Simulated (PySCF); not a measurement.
## How methods differ on the ionisation energy of Rf(60+)

Rf(60+) [Kr] 4d8 (3F) → Rf(61+) [Kr] 4d7 (4F), as a difference of total energies. All numbers are calculated (PySCF 2.14, scalar relativity by spin-free X2C-1e, in an uncontracted even-tempered set (18 s from 9.5 bohr⁻², ratio 2.5; 14 p from 12 bohr⁻², ratio 2.5; 8 d from 12 bohr⁻², ratio 2.5; 4 f from 56 bohr⁻², ratio 2.7; 3 g from 85 bohr⁻², ratio 2.7)). The calculations carry no spin-orbit coupling.

| method | ionisation energy (eV) |
| --- | --- |
| UHF | 4066.8 |
| PW91 | 4069.2 |
| MN15 | 4069.7 |

Spin-orbit coupling is strong in these open shells (close to jj coupling). The scalar numbers leave it out and a first-order estimate fails, so it can dominate the gap to the real levels.

Breit and QED terms and the two-electron picture change are absent.

For comparison: 4025 ± 10 eV (theoretical estimate listed by NIST; NIST Atomic Spectra Database, ionization energies).
